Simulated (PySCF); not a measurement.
**NMR parameters from quadrupole coupling constants**

Compound: C₅H₇ClO.
Structure used (GFN2-xTB), in Å, numbered top down from 1:
```
atom  x, y, z in Å
C1    -0.0309   -1.2103    0.6760
C2    -0.2409    0.2302    0.2354
C3    -1.4071    0.3665   -0.7305
Cl4   -0.6786    1.1920    1.7356
C5     1.0029    0.8327   -0.3402
C6     2.2010    0.3795   -0.1433
O7     3.2754   -0.0417   -0.0149
H8     0.2315   -1.8210   -0.1862
H9     0.7707   -1.2766    1.4082
H10   -0.9412   -1.6045    1.1216
H11   -2.3128   -0.0368   -0.2847
H12   -1.5796    1.4099   -0.9814
H13   -1.1883   -0.1836   -1.6436
H14    0.8971    1.7633   -0.8740
```

Computed at PBE0/pcSseg-1 (PySCF, non-relativistic):

| atom | environment | nucleus | spin I | Q (b) | CQ = χzz (MHz) | η |
| --- | --- | --- | --- | --- | --- | --- |
| Cl4 | alkyl chlorine | 35Cl | 3/2 | -0.0817 | -71.623 | 0.016 |
| O7 | oxygen bonded to C | 17O | 5/2 | -0.0256 | 6.789 | 0.434 |

Give the quadrupolar product PQ = |CQ|√(1 + η²/3), the quadrupolar frequency νQ = 3|CQ|/[2I(2I − 1)] and the Larmor frequency ν0 = |g| × 7.62259 MHz/T × B at 28.2 T, with g(35Cl) = 0.54792, g(17O) = −0.75752.

```
atom  PQ (MHz)  νQ (MHz)  ν0 (MHz)  νQ/ν0
 Cl4     71.63     35.81    117.78  0.304
  O7     6.999     1.018    162.83  0.006
```

For Cl4: PQ = 71.62 × 1.0000, νQ = 71.62 × 0.5000, ν0 = 4.1765 MHz/T × 28.2 T.

For Cl4 νQ isn't small against ν0, so the high-field expansions of solid-state NMR fail there at this field.

Second-order quadrupolar shift of the central transition's centre of gravity (half-integer spins, νQ < ν0/10) at 28.2 and 35.2 T.

δ = −(3/40)(PQ/ν0)² [I(I + 1) − 3/4]/[I²(2I − 1)²], in ppm:

```csv
site,28.2 T,35.2 T
17O at O7,-11.1,-7.12
```

The structure is a single GFN2-xTB conformer in the gas phase; no vibrational or solvent corrections. GFN2-xTB bond lengths can be off by several hundredths of an ångström, more for odd bonds, and the gradients follow them. The basis is small and wasn't made for field gradients, so the couplings can be 20 % off.

Time and hardware: the PBE0/pcSseg-1 NMR shielding run behind this (14 atoms in its input) took 18 s on one thread of Arm Neoverse V1, with a peak memory of 0.73 GiB. The host was shared, so the time is rough.
